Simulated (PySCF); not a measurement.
This PySCF input asks for the NMR shieldings of `C#CCC(C)(C)C[O][GeH3]`, C7H14GeO; the geometry comes from GFN2-xTB.

```python
import basis_set_exchange as bse
import numpy as np
from pyscf import gto, dft
from pyscf.prop import nmr

atoms = """
C     1.331861    2.409003   -0.934630
C     1.023831    1.600796   -0.105429
C     0.626781    0.610764    0.871931
C     0.401947   -0.778598    0.245160
C     1.744784   -1.357211   -0.203968
C    -0.247886   -1.690939    1.285459
C    -0.516542   -0.670208   -0.984573
O    -1.773853   -0.100563   -0.707068
Ge   -2.277833    1.554582   -0.952316
H     1.635385    3.123656   -1.640940
H    -0.299464    0.944408    1.351212
H     1.398993    0.537737    1.643201
H     2.246984   -0.670050   -0.881958
H     2.389402   -1.526894    0.655881
H     1.601239   -2.305835   -0.716433
H    -0.312491   -2.708711    0.907069
H    -1.254879   -1.343888    1.505828
H     0.330750   -1.701110    2.207046
H     0.003815   -0.106329   -1.767845
H    -0.711625   -1.680203   -1.364620
H    -1.749875    2.054409   -2.264868
H    -3.758011    1.367896   -0.941109
H    -1.838067    2.464274    0.162166
"""
names = dict.fromkeys(["C", "O", "Ge", "H"], "pcSseg-1")
basis = {el: gto.basis.parse(bse.get_basis(n, elements=[el], fmt="nwchem")) for el, n in names.items()}
mol = gto.M(atom=atoms, basis=basis, charge=0, verbose=0)
mf = dft.RKS(mol, xc="PBE0")
mf.grids.level = 2
mf.grids.alignment = dft.numint.BLKSIZE   # the property module wants whole blocks of grid points
mf.conv_tol = 1e-9
mf.kernel()

calc = nmr.RKS(mf)   # GIAO
C = mf.mo_coeff
Co = C[:, mf.mo_occ > 0]
resp = mf.gen_response(singlet=True, hermi=2)
def vind(x):   # induced exchange potential for any number of trial vectors
    d = np.einsum("pi,xij,qj->xpq", C, 2 * x.reshape(-1, C.shape[1], Co.shape[1]), Co, optimize=True)
    return np.einsum("xpq,pi,qj->xij", resp(d - d.transpose(0, 2, 1)), C, Co, optimize=True).ravel()
mo1, _ = nmr.rhf.solve_mo1(calc, with_cphf=vind)
sigma = calc.kernel(mo1)
for i, s in enumerate(sigma):   # ppm
    w = np.linalg.eigvalsh((s + s.T) / 2)
    print("%2d %-2s iso %8.1f  s11 %8.1f  s22 %8.1f  s33 %8.1f" % (i, mol.atom_pure_symbol(i), w.mean(), *w))
```

Question: Give the expected output.

Answer: 
```
 0 C  iso    106.4  s11     33.1  s22     36.4  s33    249.7
 1 C  iso     97.5  s11      1.1  s22      2.6  s33    288.6
 2 C  iso    156.6  s11    137.7  s22    154.3  s33    177.9
 3 C  iso    148.0  s11    137.5  s22    148.8  s33    157.6
 4 C  iso    161.5  s11    145.2  s22    150.3  s33    189.2
 5 C  iso    160.2  s11    140.3  s22    152.2  s33    188.1
 6 C  iso    108.8  s11     78.3  s22     99.4  s33    148.8
 7 O  iso    339.6  s11    291.1  s22    356.1  s33    371.6
 8 Ge iso   1388.0  s11   1257.7  s22   1279.5  s33   1626.8
 9 H  iso     30.1  s11     24.5  s22     25.1  s33     40.7
10 H  iso     29.3  s11     26.5  s22     28.4  s33     32.9
11 H  iso     29.7  s11     24.8  s22     29.0  s33     35.4
12 H  iso     30.3  s11     25.1  s22     30.0  s33     35.7
13 H  iso     31.0  s11     27.3  s22     27.9  s33     37.9
14 H  iso     31.1  s11     26.8  s22     28.5  s33     38.1
15 H  iso     31.0  s11     27.0  s22     27.7  s33     38.2
16 H  iso     30.0  s11     24.7  s22     30.0  s33     35.2
17 H  iso     31.1  s11     27.0  s22     28.8  s33     37.5
18 H  iso     27.6  s11     24.5  s22     27.8  s33     30.5
19 H  iso     28.1  s11     22.5  s22     28.9  s33     32.8
20 H  iso     26.7  s11     20.7  s22     22.7  s33     36.7
21 H  iso     26.9  s11     19.5  s22     22.3  s33     39.0
22 H  iso     26.5  s11     19.1  s22     24.3  s33     36.0
```

These numbers come from an equivalent density-fitted implementation of the same equations, which agrees with the script to about 0.01 ppm for H and up to a few tenths of a ppm for heavy atoms, so last digits may differ.

Relativistic effects, spin–orbit coupling among them, are left out; they matter for Ge and for the light atoms bonded to it.

Size and cost of the density-fitted run: 247 basis functions, 2.5 min wall time on 1 thread of an Arm Neoverse N1, shared host; peak memory 1.1 GiB.
